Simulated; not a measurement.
All-electron atom: Es XIII in [Rn] 5f1 (not the ground configuration). Calculated with a radial shooting solver on a logarithmic mesh with Libxc functionals: scalar-relativistic Kohn-Sham, BLYP, spin-unpolarised, spherical densities, point nucleus.

Normalised radial functions P(r) = r R(r), r in bohr:

r,6s,7s
0.001247,0.1184,0.0707
0.001676,0.1369,0.0818
0.002254,0.1548,0.0925
0.00303,0.1695,0.1012
0.004074,0.1766,0.1055
0.005477,0.1704,0.1017
0.007423,0.1421,0.0848
0.009981,0.0858,0.0512
0.01342,-0.0021,-0.0014
0.01804,-0.1130,-0.0676
0.02426,-0.2171,-0.1297
0.03261,-0.2593,-0.1548
0.0442,-0.1721,-0.1024
0.05942,0.0538,0.0328
0.07989,0.3028,0.1812
0.1074,0.3338,0.1980
0.1444,-0.0024,-0.0052
0.1942,-0.4362,-0.2619
0.2631,-0.3670,-0.2075
0.3538,0.3012,0.1990
0.4756,0.7084,0.4002
0.6395,0.1117,-0.0361
0.8597,-0.8911,-0.5561
1.165,-1.1564,-0.2402
1.567,-0.6476,0.6218
2.106,-0.1725,0.8954
2.832,-0.0194,0.4556
3.807,-0.0007,0.0854
5.119,0.0000,0.0051

6s: eigenvalue -255.14 eV, 5 radial nodes at r = 0.0133, 0.0560, 0.144, 0.314, 0.660 bohr, <r> = 1.11 bohr, 90 % of the charge inside 1.54 bohr. 7s (empty): eigenvalue -133.80 eV, 6 radial nodes at r = 0.0133, 0.0559, 0.144, 0.310, 0.629, 1.27 bohr, <r> = 1.97 bohr, 90 % of the charge inside 2.69 bohr.

The calculation behind this took 0.22 s of wall time on one thread (processor not recorded).
